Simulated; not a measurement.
Reactions of C3H7NOSi (`C=C1O[Si]1(C)N`).

Isolated molecules relaxed with PBE0-D4/def2-TZVP; ΔE leaves out vibrations. CBS: MP2 limit from def2 TZ/QZ plus the TZ coupled-cluster correction, frozen cores. This one scheme is used for every species, atoms too. No spin–orbit coupling; open shells (•) take unrestricted orbitals. Spin–orbit coupling would lower the free atoms: a little for C, O, Si. One conformer a species, not always the lowest.

(1) Order these by ΔE at CCSD(T)/CBS, lowest first. (Estimate.)
A. `C=C1O[Si]1(C)N` → `C=C1O[SiH2]C1N`
B. `C=C1O[Si]1(C)N` → `C[SiH2]C1N=CO1`
C. `C=C1O[Si]1(C)N` → `N=CC(O)=C[SiH3]`
D. `C=C1O[Si]1(C)N` → 3 C• + 7 H• + N• + O• + Si•
E. `C=C1O[Si]1(C)N` → `C=CN([SiH3])C=O`
F. `C=C1O[Si]1(C)N` + `O[SiH](S)[SiH2][SiH3]` → `C=C1O[Si]1(C)S` + `N[SiH](O)[SiH2][SiH3]`

Largest T1 diagnostic: 0.015, for `C=CN([SiH3])C=O`.

Results:

(1) F (+0.09 eV), E (+0.78 eV), A (+1.11 eV), C (+1.86 eV), B (+2.11 eV), D (+54.03 eV).

Wall times of runs on species here: PBE0-D4/def2-TZVP vibrational analysis (4 runs), 2.6 to 9.8 min each. They ran on 4 threads of Arm Neoverse V2 or virtual AMD Turin (where recorded). Some shared hosts; development build.
